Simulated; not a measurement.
Reaction (substitution at a C–O bond): `COBCCl` + `[CH3][GeH]([OH])[SeH]` → `C[O][GeH]([CH3])[SeH]` + `OBCCl`

Gas-phase electronic energies from the program, PBE0-D4/def2-TZVP geometries. CBS: MP2 limit from def2 TZ/QZ plus the TZ coupled-cluster correction, frozen cores. Functionals use def2-TZVPP. B3LYP here is the variant with VWN-RPA as its local correlation; programs differ in this. For Ge, Se outer-core shells are correlated without core-valence functions, which leaves a few kJ/mol of doubt a bond. Scalar relativity is left out up to krypton. One conformer a species, not always the lowest.

**Question.** Is it downhill or uphill in electronic energy at CCSD(T)/CBS, and by how much? (Estimate.)

**Answer.** Computed: Downhill: ΔE = -0.05 eV.

**Question.** What do these levels give: PBE0-D4, B3LYP-D4, ωB97X-V, PBE, r2SCAN, B3LYP, HF/def2-TZVPP, CCSD/def2-TZVPP, CCSD(T)/def2-TZVPP, SCS-MP2/def2-QZVPP, HF/CBS(def2), MP2/CBS(def2)? (An estimate is asked.)

**Answer.** Computed: PBE0-D4 -0.07, B3LYP-D4 -0.06, ωB97X-V -0.06, PBE -0.04, r2SCAN -0.06, B3LYP 0.00, HF/def2-TZVPP 0.05, CCSD/def2-TZVPP -0.03, CCSD(T)/def2-TZVPP -0.05, SCS-MP2/def2-QZVPP -0.03, HF/CBS(def2) 0.05, MP2/CBS(def2) -0.06 eV.

Largest T1 diagnostic among the species: 0.012.

The D4 term adds −0.06 eV with B3LYP and −0.03 eV with PBE0; it sums over pairs of atoms, weighted by their polarisabilities, and B3LYP, whose exchange is more repulsive, gets the larger term. In def2-TZVPP, CCSD(T) changes the Hartree–Fock value by −0.10 eV (the triples alone add −0.02 eV) and MP2 changes it by −0.11 eV.

Wall times of runs on species here (8 to 13 atoms): PBE0-D4/def2-TZVPP single point (4 runs), 2.6 to 15 s each on 2 to 4 threads, plus one NVIDIA H100 GPU for one of the runs; CCSD(T)/def2-TZVPP single point (4 runs), 23 s to 4.4 min each on 2 to 4 threads, plus one NVIDIA H100 GPU for one of the runs. They ran on various AMD EPYC and Arm Neoverse processors. The hosts and some GPUs were shared with other jobs. The program was a development build.
